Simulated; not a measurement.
Input for the program:
Input:
```yaml
crystal:
  periodic: [false, false, false]
  atoms:
    - {symbol: Cl, position_ang: [-1.70944889, -0.32375147, 0.00340062]}
    - {symbol: Si, position_ang: [-0.00677117, 0.59276656, 0.00857423]}
    - {symbol: Cl, position_ang: [1.71640620, -0.28443079, -0.00953919]}
    - {symbol: H, position_ang: [-0.02347780, 2.04036659, -0.01568345]}
basis:
  gaussian:
    orbitals: cc-pVQZ
hamiltonian:
  xc: b3lyp
total_charge: 1
```

Question: What is the computed total energy (B3LYP/cc-pVQZ)?

Answer: -1210.3672 Eh

Question: What is the computed number of basis functions (B3LYP/cc-pVQZ)?

Answer: 207
